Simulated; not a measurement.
Values are calculated unless marked as measured or tabulated.
Isoelectronic series with 14 electrons, all held in the configuration [Ne] 3s2 3p2, which need not be the ground one along the series. Level of theory: Dirac Kohn-Sham, PBE, spin-unpolarised, spherical densities, finite nucleus; open shells fill j = l - 1/2 first; Fermi nuclear charge, rms radius of each element as measured or else 0.836 A^(1/3) + 0.57 fm (a radial shooting solver on a logarithmic mesh with Libxc functionals). Total energies (hartree) and orbital eigenvalues (eV):

Si: E (hartree) -289.83857; 3p1/2 -4.0899; 3s1/2 -10.7970; 2p3/2 -95.3011
K5+: E (hartree) -593.79013; 3p1/2 -89.2899; 3s1/2 -107.5133; 2p3/2 -365.6500
Cr10+: E (hartree) -1011.61454; 3p1/2 -254.7619; 3s1/2 -284.4555; 2p3/2 -810.6566
Cu15+: E (hartree) -1544.70759; 3p1/2 -498.5849; 3s1/2 -539.8855; 2p3/2 -1427.068
Se20+: E (hartree) -2195.12223; 3p1/2 -821.4580; 3s1/2 -874.6057; 2p3/2 -2214.619
Ru30+: E (hartree) -3858.98438; 3p1/2 -1710.637; 3s1/2 -1788.538; 2p3/2 -4304.825
In35+: E (hartree) -4879.53682; 3p1/2 -2281.380; 3s1/2 -2372.356; 2p3/2 -5608.986
Xe40+: E (hartree) -6031.78612; 3p1/2 -2940.073; 3s1/2 -3044.713; 2p3/2 -7087.185
Pr45+: E (hartree) -7321.2967; 3p1/2 -3690.368; 3s1/2 -3809.367; 2p3/2 -8740.646
Gd50+: E (hartree) -8754.6398; 3p1/2 -4536.652; 3s1/2 -4670.798; 2p3/2 -10570.76
Tm55+: E (hartree) -10339.8005; 3p1/2 -5484.190; 3s1/2 -5634.422; 2p3/2 -12579.08
W60+: E (hartree) -12086.1635; 3p1/2 -6539.320; 3s1/2 -6706.667; 2p3/2 -14767.32
Au65+: E (hartree) -14005.2300; 3p1/2 -7709.717; 3s1/2 -7895.350; 2p3/2 -17137.35
Po70+: E (hartree) -16110.7304; 3p1/2 -9004.742; 3s1/2 -9209.845; 2p3/2 -19691.18
Ac75+: E (hartree) -18419.7290; 3p1/2 -10435.96; 3s1/2 -10661.71; 2p3/2 -22430.96
Pu80+: E (hartree) -20952.6073; 3p1/2 -12017.79; 3s1/2 -12264.79; 2p3/2 -25358.97
Es85+: E (hartree) -23737.9801; 3p1/2 -13768.76; 3s1/2 -14037.88; 2p3/2 -28477.40
Rf90+: E (hartree) -26807.2310; 3p1/2 -15712.68; 3s1/2 -16002.06; 2p3/2 -31788.76
Mt95+: E (hartree) -30205.5510; 3p1/2 -17881.44; 3s1/2 -18186.49; 2p3/2 -35295.27

Run times: 19 timed runs behind this needed 0.05 to 0.07 s of wall time each (median 0.06 s), on one thread (processor not recorded).
